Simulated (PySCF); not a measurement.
PySCF was given this input:
```python
from pyscf import gto, scf, cc

mol = gto.Mole()
mol.atom = '''
    F    -1.46348443   -0.30712072    0.00275987
    C    -0.53985773    0.63598266    0.02854521
    Cl    0.96532390   -0.06187114   -0.01153588
'''
mol.basis = '6-31g*'
mol.verbose = 4
mol.build()

mf = scf.RHF(mol)
mf.kernel()

mycc = cc.CCSD(mf, frozen=7)
mycc.kernel()
et = mycc.ccsd_t()
print('E(CCSD(T)) = %.10f' % (mycc.e_tot + et))
```

**Question.** Predict the SCF-reference HOMO-LUMO gap from CCSD(T)/6-31G* run with PySCF.

**Answer.** 13.32 eV

**Question.** What is the computed nuclear repulsion energy (CCSD(T)/6-31G*)?

**Answer.** 87.3330 Eh

**Question.** What total energy does CCSD(T)/6-31G* give?

**Answer.** -16248.4525 eV

**Question.** Estimate the SCF-reference Mulliken (on the basis functions themselves) charges in atom order that CCSD(T)/6-31G* returns for this input.

**Answer.** F1 -0.34, C2 0.32, Cl3 0.02

**Question.** What is the computed SCF-reference dipole moment (CCSD(T)/6-31G*)?

**Answer.** 0.85 D
